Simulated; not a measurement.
```yaml
crystal:
  periodic: [false, false, false]
  atoms:
    - {symbol: Al, position_ang: [-0.812619, 1.564214, -1.420338]}
    - {symbol: C, position_ang: [0.589218, 0.830568, -2.596623]}
    - {symbol: C, position_ang: [-1.895442, 3.114162, -1.964584]}
    - {symbol: S, position_ang: [-2.298340, -0.192278, -0.781845]}
    - {symbol: Al, position_ang: [-1.113672, -2.125130, 0.000482]}
    - {symbol: C, position_ang: [-1.907503, -2.573464, 1.744782]}
    - {symbol: C, position_ang: [-0.986608, -3.254686, -1.605907]}
    - {symbol: S, position_ang: [1.153310, -1.563224, 0.515165]}
    - {symbol: Al, position_ang: [1.609686, 0.518452, 1.573833]}
    - {symbol: C, position_ang: [1.211155, 0.185367, 3.470436]}
    - {symbol: C, position_ang: [3.308728, 1.170134, 0.817213]}
    - {symbol: S, position_ang: [-0.094285, 2.044358, 0.812998]}
    - {symbol: H, position_ang: [1.377866, 1.591084, -2.783925]}
    - {symbol: H, position_ang: [1.097519, -0.075184, -2.209178]}
    - {symbol: H, position_ang: [0.161111, 0.564658, -3.587222]}
    - {symbol: H, position_ang: [-2.666444, 3.386905, -1.214998]}
    - {symbol: H, position_ang: [-2.419218, 2.907246, -2.922353]}
    - {symbol: H, position_ang: [-1.262930, 4.013130, -2.130159]}
    - {symbol: H, position_ang: [-2.694122, 0.340950, 0.408932]}
    - {symbol: H, position_ang: [-1.790149, -1.754997, 2.486913]}
    - {symbol: H, position_ang: [-1.429384, -3.477257, 2.178910]}
    - {symbol: H, position_ang: [-2.993806, -2.787474, 1.656229]}
    - {symbol: H, position_ang: [-1.992681, -3.588301, -1.938007]}
    - {symbol: H, position_ang: [-0.520776, -2.721000, -2.461424]}
    - {symbol: H, position_ang: [-0.381122, -4.165949, -1.415102]}
    - {symbol: H, position_ang: [1.609409, -1.293404, -0.739874]}
    - {symbol: H, position_ang: [1.910041, -0.560216, 3.905621]}
    - {symbol: H, position_ang: [1.302074, 1.114489, 4.072596]}
    - {symbol: H, position_ang: [0.180776, -0.201090, 3.620556]}
    - {symbol: H, position_ang: [3.577454, 2.169936, 1.221774]}
    - {symbol: H, position_ang: [4.149508, 0.486758, 1.062715]}
    - {symbol: H, position_ang: [3.267301, 1.261863, -0.288844]}
    - {symbol: H, position_ang: [0.753915, 3.069370, 0.511219]}
basis:
  gaussian: {orbitals: def2-TZVP}
magnetization: {spin_polarized: true, initial_magnetization: 2}
hamiltonian: {xc: pbe0, dispersion: d4}
scf: {omitted_lower_state_checks: [starts]}
output: {orbitals: {seedname: orbitals}}
```

```sh
$ dft run in.yaml --threads 4 --pin off --events-out ev --progress --plain --max-ram 6963MiB
```

Q: Does this run fit into the memory that it is given?

A: No. It has 534 basis functions, and the program plans for 10 GiB where 7 GiB are given.

The PBE0-D4/def2-TZVP single point behind this (33 atoms in its input) lasted 14 s of wall time on 4 threads of Arm Neoverse V1. The host was shared, and the program was a development build.
